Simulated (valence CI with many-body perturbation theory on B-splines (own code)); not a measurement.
# Valence orbitals of Rf64+

Calculated by configuration interaction combined with many-body perturbation theory (CI+MBPT): four valence electrons over a frozen Dirac-Fock core [Kr], radial functions for each j: 9 s, 9 p, 10 d, 8 f, 5 g, 3 h, 1 i, with the one-electron correlation potential Σ1 (screened to all orders), the two-electron term Σ2, the three-electron term Σ3, Breit, model QED; selected single and double excitations, second order for the rest (own B-spline code, finite nucleus).

No measured spectrum was set against this ion. As an estimate, large intervals hold to a few tenths of a per cent, small ones and those within an open d or f shell to about a per cent. The list stops below the first excitations out of the core. Only levels of the ground parity were solved; by the run's estimate the other parity begins above the list, which can be wrong where configurations are misplaced.

These are the spectroscopic orbitals of the CI (the correlating ones are not listed), shaped by the core and the other valence electrons. h is the expectation value of the core's Dirac-Fock operator, without the valence repulsion; Σ1 is computed up to l = 3 at one energy for each symmetry, that of its lowest orbital but kept below the first core excitation, so for empty shells it is not the orbital's own correlation shift; Breit and QED include the response of the core.

```
Orbital  h (hartree)  Σ1 (cm⁻¹)  Breit (cm⁻¹)  QED (cm⁻¹)  ⟨r⟩ (bohr)
  5s1/2      -125.11     -13806         25648       18646      0.4186
  6s1/2      -82.178      -5578         13481       10053      0.6366
  7s1/2      -58.139      -2938          7823        5989      0.9015
  5p1/2      -121.57     -14579         39053        3313      0.4173
  6p1/2      -80.241      -6064         21023        1820      0.6384
  7p1/2      -56.967      -3236         12165        1095      0.9066
  5p3/2       -111.6     -10893         18121        3785      0.4572
  6p3/2      -74.852      -4842         10090        2132      0.6861
  7p3/2       -53.72      -2665          7103        1303      0.9628
  4d3/2      -175.12     -26556         37833       -2257      0.2551
  5d3/2      -106.42     -13301         17144        -788      0.4477
  6d3/2      -71.999      -6201          9414        -403      0.6846
  4d5/2       -170.9     -24520         24039        -306      0.2630
  5d5/2      -104.46     -12847         11107        66.7      0.4571
  6d5/2      -70.914      -5926          6175        61.9      0.6959
  4f5/2      -158.93     -50865         15108       -2672      0.2349
  5f5/2      -99.182     -13120          6748       -1045      0.4366
  4f7/2       -157.6     -41136          6331       -1728      0.2384
  5f7/2      -98.537     -12133          2914        -615      0.4404
  5g7/2      -94.559                      423        -542      0.4007
  5g9/2      -94.297                     -700        -344      0.4027
```

Among the shells of the start configuration 4d4, Σ1 is largest in size for 4d3/2, where it is 0.069 % of h.

Lowest root of each symmetry, sizes in configuration state functions:

```json
{"J": "0", "Parity": "even", "Roots": "3", "Reference": "26", "Variational": "7216", "Second order": "29454", "Change by selected CI (cm⁻¹)": "-7299", "Change by second order (cm⁻¹)": "-2"}
{"J": "1", "Parity": "even", "Roots": "2", "Reference": "44", "Variational": "14035", "Second order": "88787", "Change by selected CI (cm⁻¹)": "-6030", "Change by second order (cm⁻¹)": "-8"}
{"J": "2", "Parity": "even", "Roots": "5", "Reference": "78", "Variational": "23198", "Second order": "131619", "Change by selected CI (cm⁻¹)": "-7621", "Change by second order (cm⁻¹)": "-12"}
{"J": "3", "Parity": "even", "Roots": "4", "Reference": "77", "Variational": "24141", "Second order": "159582", "Change by selected CI (cm⁻¹)": "-7724", "Change by second order (cm⁻¹)": "-17"}
{"J": "4", "Parity": "even", "Roots": "4", "Reference": "85", "Variational": "24079", "Second order": "166847", "Change by selected CI (cm⁻¹)": "-7299", "Change by second order (cm⁻¹)": "-12"}
{"J": "5", "Parity": "even", "Roots": "1", "Reference": "63", "Variational": "17202", "Second order": "159937", "Change by selected CI (cm⁻¹)": "-6696", "Change by second order (cm⁻¹)": "-19"}
{"J": "6", "Parity": "even", "Roots": "1", "Reference": "54", "Variational": "14757", "Second order": "135955", "Change by selected CI (cm⁻¹)": "-7149", "Change by second order (cm⁻¹)": "-16"}
```

The calculation behind this took 91 s of wall time on one thread of Arm Neoverse V2. The host was shared with other jobs.
